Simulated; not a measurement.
Ds, 110 electrons, occupied as [Rn] 5f14 6d9 7s1 (a chosen configuration; the ground configuration is not known). Calculated with a radial shooting solver on a logarithmic mesh with Libxc functionals: scalar-relativistic Kohn-Sham, B86b exchange with PBE correlation, spin-unpolarised, spherical densities, finite nucleus; Fermi nuclear charge, rms radius 6.05 fm (estimated from 0.836 A^(1/3) + 0.57 fm).

X-ray form factor f0, the Fourier transform of the density (f0(0) = 110):

sin(theta)/lambda (1/angstrom)  f0 (electrons)
0.05                                   108.583
0.1                                    104.838
0.15                                    99.820
0.2                                     94.417
0.25                                    89.119
0.3                                     84.121
0.4                                     75.193
0.5                                     67.607
0.6                                     61.174
0.8                                     51.040
1                                       43.618
1.25                                    36.908
1.5                                     31.886
2                                       24.085

Run time: the run behind this needed 0.22 s on one thread (processor not recorded).
